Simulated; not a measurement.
Consider the substitution at a C–B bond: `BC1C[SiH2]1` + NH₃ → `NC1C[SiH2]1` + BH₃.

Calculated with an electronic-structure code (gas phase, PBE0-D4/def2-TZVP geometries, no zero-point term in ΔE). CBS: MP2 limit from def2 TZ/QZ plus the TZ coupled-cluster correction, frozen cores. This one scheme is used for every species. DFT in def2-TZVPP. One conformer a species, not always the lowest.

Question: Is it downhill or uphill in electronic energy at CCSD(T)/CBS, and by how much? (Estimate.)

Answer: the program gave: Uphill: ΔE = +36.0 kcal/mol.

Question: What do these levels give: PBE-D4, BHLYP-D4, PBE, CAM-B3LYP, LC-ωPBE, CCSD(T)/def2-TZVPP? (Estimate.)

Answer: Computed: PBE-D4 38.1, BHLYP-D4 32.8, PBE 37.9, CAM-B3LYP 33.1, LC-ωPBE 34.6, CCSD(T)/def2-TZVPP 35.3 kcal/mol.

Largest T1 diagnostic among the species: 0.011.

At CCSD(T), def2-SVP lies −4.6 kcal/mol from the extrapolated value and def2-TZVPP −0.7 kcal/mol. From BLYP to BHLYP (50 % exact exchange), in def2-TZVPP and without D4, ΔE moves by −1.9 kcal/mol.

Wall-clock times of runs on species here: CCSD(T)/def2-TZVPP single point (4 runs), 0.85 s to 8.4 min each. They ran on 2 threads of various AMD EPYC and Arm Neoverse processors (where recorded). Some shared hosts; development build.
